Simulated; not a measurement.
Consider the substitution at a C–C bond: `CCB(C)O` + `CBNC` → `CBN(C)C` + `CB(C)O`.

Calculated with an electronic-structure code (gas phase, PBE0-D4/def2-TZVP geometries, no zero-point term in ΔE). CCSD(T)/CBS is the MP2 limit (def2-TZVPP, def2-QZVPP) plus CCSD(T) − MP2 in def2-TZVPP, frozen cores. DFT in def2-TZVPP. Each species was taken in one conformer, which may not be the lowest.

| species | CAM-B3LYP-D4 energy (Eh) |
| --- | --- |
| `CCB(C)O` | -219.86507 |
| `CBNC` | -160.64945 |
| `CBN(C)C` | -199.94590 |
| `CB(C)O` | -180.56197 |

Work out ΔE.

ΔE = (-199.94590) + (-180.56197) − (-219.86507) − (-160.64945) = 0.00665 Eh = +0.18 eV. CCSD(T)/CBS gives +0.19 eV.

Largest T1 diagnostic among the species: 0.012.

Leaving LDA and LC-ωPBE aside and taking each functional with its dispersion term where it has one, the values, not all of them listed here, spread over 0.05 eV, from BLYP-D4 to r2SCAN0-D4. LDA lies −0.05 eV from PBE without D4. In def2-TZVPP, CCSD(T) changes the Hartree–Fock value by −0.06 eV (the triples alone add −0.02 eV) and MP2 changes it by −0.06 eV.

Wall-clock times of runs on species here: PBE0-D4/def2-TZVP vibrational analysis (4 runs), 2.1 to 3.3 min each. They ran on 2 to 4 threads of Arm Neoverse V2 (where recorded), plus one NVIDIA H100 GPU for one of the runs. Some shared hosts and GPUs; development build.
